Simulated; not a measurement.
A set of 12 reactions (group exchange), with CCSD(T)/CBS values in kJ/mol:

```
                                                                               reaction     ΔE
`[BH2][SnH]([CH3])[SiH3]` + `[SiH3]N[SiH2]S` → `C[SiH](S)N[SiH3]` + `[BH2][SnH2][SiH3]`  -22.8
                                              `S[SiH]1CCO1` + CH₄ → `C[SiH]1CCO1` + H₂S   70.8
                   `[BH2][SnH]([CH3])[SiH3]` + `CCCO` → `BC(O)CC` + `[CH3][SnH2][SiH3]`  -15.7
                     `F[CH](S)[AlH][SiH3]` + `CCCCl` → `[SiH3][AlH][CH2]CCl` + `CC(F)S`   -3.0
                                       `BC(Cl)BO` + `O[SiH2]F` → `OB[SiH](O)F` + `BCCl`   65.2
                                    `OC(F)[O][GeH3]` + `CC` → `C[CH2][GeH3]` + `OC(O)F`   50.0
            `O[SiH](O)C[SiH2]F` + `C[SiH](Cl)Cl` → `O[SiH](O)C[SiH](Cl)Cl` + `C[SiH2]F`   -0.3
                                      `FB1O[SiH2]1` + GeH₄ → `[GeH3][B]1O[SiH2]1` + H–F  120.1
                                `C#[C][Zn][F]` + `C[SeH]` → `[F][Zn][CH2][SeH]` + `C#C`   51.8
                                `[SeH][SiH]1BO1` + `NC#CN` → `NC#C[SeH]` + `N[SiH]1BO1`  -29.1
                                      `C[Te][GeH3]` + `O[SiH3]` → `C[Te][SiH2]O` + GeH₄    3.0
                                `[F][GeH2][F]` + `BO[SiH3]` → `BO[SiH2][GeH2][F]` + H–F   60.7
```

Computed with an electronic-structure code on PBE0-D4/def2-TZVP structures; ΔE is electronic, products minus reactants. CCSD(T)/CBS adds triple-zeta CCSD(T) − MP2 to the extrapolated MP2 energy (def2 sets, frozen cores). This one scheme is used for every species. Functionals use def2-TZVPP. B3LYP here is the variant with VWN-RPA as its local correlation; programs differ in this. def2 core potentials past Kr. For Ge, Se, Sn, Te outer-core shells are correlated without core-valence functions, which leaves a few kJ/mol of doubt a bond. Scalar relativity is left out up to krypton. Each species was taken in one conformer, which may not be the lowest. Close contacts that the SMILES don't draw, and that count in the energies: O···B 1.67 Å in `BC(O)CC`; Al···S 2.55 Å in `F[CH](S)[AlH][SiH3]`.

(1) Give the mean, mean absolute and largest difference (level minus CCSD(T)/CBS, kJ/mol) for: PBE-D4, r2SCAN-D4, PBE0-D4, ωB97M-V, B2PLYP, PBE, r2SCAN, PBE0, B3LYP, HF/def2-TZVPP, CCSD(T)/def2-TZVPP, MP2/def2-QZVPP, SCS-MP2/def2-QZVPP, MP2/CBS(def2). (Best estimate.)

The largest T1 diagnostic in the set is 0.017, for `C#[C][Zn][F]` (customary mark 0.02).

CCSD(T)/CBS is a level of theory with its own doubt, and the functionals carry their triple-zeta basis error, so these figures describe this set and don't rank the functionals.

## Answers

(1) The calculation gave: 
```tsv
level	mean	mean absolute	largest
PBE-D4	-0.8	6.0	16.2
r2SCAN-D4	2.5	6.5	13.9
PBE0-D4	-0.1	5.2	14.6
ωB97M-V	1.5	5.4	16.0
B2PLYP	3.4	5.1	16.2
PBE	0.3	5.6	16.0
r2SCAN	2.8	6.6	15.0
PBE0	0.9	4.9	14.4
B3LYP	3.8	6.2	20.5
HF/def2-TZVPP	9.6	15.5	39.1
CCSD(T)/def2-TZVPP	1.0	3.2	9.0
MP2/def2-QZVPP	1.1	3.1	7.4
SCS-MP2/def2-QZVPP	2.6	4.5	15.3
MP2/CBS(def2)	0.7	2.3	7.3
```

Wall times of runs on species here (2 to 14 atoms): PBE-D4/def2-TZVPP single point (45 runs), 0.2 to 14 s each on 2 to 4 threads, plus one NVIDIA H100 GPU for 3 of the runs; r2SCAN-D4/def2-TZVPP single point (45 runs), 0.45 to 17 s each on 2 to 4 threads, plus one NVIDIA H100 GPU for 3 of the runs; wB97M-V/def2-TZVPP single point (45 runs), 0.55 to 20 s each on 2 to 4 threads, plus one NVIDIA H100 GPU for 3 of the runs; CCSD(T)/def2-QZVPP single point (7 runs), 0.75 s to 4.8 min each on 2 threads, plus one NVIDIA H100 GPU for one of the runs; PBE0-D4/def2-TZVP relaxation (45 runs), 0.6 s to 2.6 min each on 2 to 4 threads, plus one NVIDIA H100 GPU for 3 of the runs; PBE0-D4/def2-TZVP vibrational analysis (31 runs), 1.2 s to 4.3 min each on 2 to 4 threads. They ran on various AMD EPYC, Arm Neoverse and Intel Xeon processors (where recorded). Some hosts and some GPUs were shared, and the program was a development build.
